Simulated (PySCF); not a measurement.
# How methods differ on the ionisation energy of Pu⁹⁰⁺

Pu⁹⁰⁺ [He] 2s2 → Pu⁹¹⁺ [He] 2s1 [2s1/2^1, M_J = 1/2], as a difference of total energies. Calculation: PySCF 2.14, in an uncontracted even-tempered set (16 s from 94 bohr⁻², ratio 2.4; 13 p from 120 bohr⁻², ratio 2.4; 5 d from 380 bohr⁻², ratio 2.6; 4 f from 570 bohr⁻², ratio 2.6); the two-component X2C-1e Hamiltonian. Correlated levels: nothing frozen; the 20 highest virtual spinors dropped. "Screened" scales the spin-orbit matrix elements by Boettger's factors to mimic the two-electron term; Breit and QED terms are absent.

| method | ionisation energy (eV) |
| --- | --- |
| GMP2 (spin-free) | 34216.8 |
| GHF (screened spin-orbit) | 34213.1 |
| GMP2 (screened spin-orbit) | 34220.0 |

Problem. How much does correlation contribute at GMP2 (screened spin-orbit)?

Solution. 34220.0 − (34213.1) = 6.9 eV, measured against GHF (screened spin-orbit).

For this ion Breit and QED terms and the two-electron picture change, all absent here, outweigh the correlation shift from GHF to GMP2.

For comparison: 34100 ± 300 eV (theoretical estimate listed by NIST; NIST Atomic Spectra Database, ionization energies).
